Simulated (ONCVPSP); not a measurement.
# Hardness and transferability of assorted potentials

Generated with ld1.x 7.5 (TM, RRKJ, ultrasoft, PAW), atompaw 4.2 or ONCVPSP 4.0.1. The cutoff is in Ry: for ld1.x and atompaw files where the sum of valence levels is converged to 10 mRy in a Bessel basis, for ONCV files where the hardest occupied wave has 1 mHa per electron of residual kinetic energy. The error is the largest all-electron minus pseudo excitation energy over each file’s own test configurations (ionisations up to +4, promotions, holes and added fractions of an electron), all of which were solved. The labels leave out finer settings (local radius, basis sizes, second energies), which also bear on the numbers. Spin-polarised tests are not counted. The rows are a selection from randomly drawn settings: files with unsolved tests, undetermined cutoffs or missed reference levels are left out.

A true bound ghost makes a file unfit for plane-wave use even where its test errors are small: the radial tests pick states by their node count and pass the ghost by.

| element | potential | cutoff (Ry) | largest error (meV) | bound ghosts |
| --- | --- | --- | --- | --- |
| Ne | ONCV, LDA (Perdew-Wang 92), scalar-relativistic, rc 0.50/0.90/0.70 (spd), local smoothed, core correction yes, reference 2s2 2p6, qcut 12.6/15.7/13.7, projectors 2/2/3 | 474 | +86 | s, d |
| Ge | ONCV, LDA (Perdew-Wang 92), scalar-relativistic, rc 1.40/2.30/0.90 (spd), local d, core correction no, reference 3d10 4s2 4p2, qcut 3.7/2.8/18.2, projectors 2/2/0 | 257 | -28 | s, p |
| Ru | ONCV, PBEsol, scalar-relativistic, rc 1.30/1.95/2.00 (spd), local smoothed, core correction no, reference 4s2 4p6 4d7 5p1, qcut 9.4/6.5/9.4, projectors 2/2/2 | 63 | +1.4 | none |
| Lu | ONCV, PBEsol, scalar-relativistic, rc 1.90/1.35/2.05/0.65 (spdf), local smoothed, core correction yes, reference 4f14 5s2 5p6 5d1 6s1, qcut 4.9/7/5.2/22.7, projectors 3/2/3/2 | 490 | -164 | s, p |
| At | ONCV, PBE, scalar-relativistic, rc 1.15/1.45/1.70 (spd), local smoothed, core correction no, reference 5s2 5p6 5d10 6s2 6p5, qcut 9.6/10.3/10.1, projectors 2/3/2 | 87 | -29 | none |
| Pu | ONCV, PBEsol, scalar-relativistic, rc 1.95/3.00/2.65/1.45 (spdf), local smoothed, core correction yes, reference 5f6 6s2 6p6 7s1.5 7p0.5, qcut 5/4.2/4/13.9, projectors 2/3/2/1 | 119 | -12 | s, p |

**Question.** Fill in the row for Sr: ONCV, PBE, non-relativistic, rc 2.65/2.55/2.85 (spd), local smoothed, core correction yes, reference 4s2 4p6 5s2, qcut 4.6/5.7/3.7, projectors 2/2/2.

**Answer.** cutoff 16 Ry, largest error -203 meV, bound ghosts: none.

**Question.** Fill in the row for Ar: ONCV, PBEsol, scalar-relativistic, rc 0.60/0.60/0.50 (spd), local d, core correction yes, reference 2s2 2p6 3s2 3p6, qcut 21.8/22.5/16.9, projectors 2/2/0.

**Answer.** cutoff 427 Ry, largest error -316 meV, bound ghosts: none.

**Question.** Fill in the row for Lu: ONCV, PBE, scalar-relativistic, rc 2.00/2.05/2.75 (spd), local smoothed, core correction yes, reference 5s2 5p6 5d1 6s1.5 6p0.5, qcut 5.5/6.1/6.5, projectors 2/2/2.

**Answer.** cutoff 22 Ry, largest error +13 meV, bound ghosts: none.

Time and hardware: 9 timed runs behind this needed 2.2 to 12 s of wall time each (median 4.2 s), on one thread (processor not recorded).
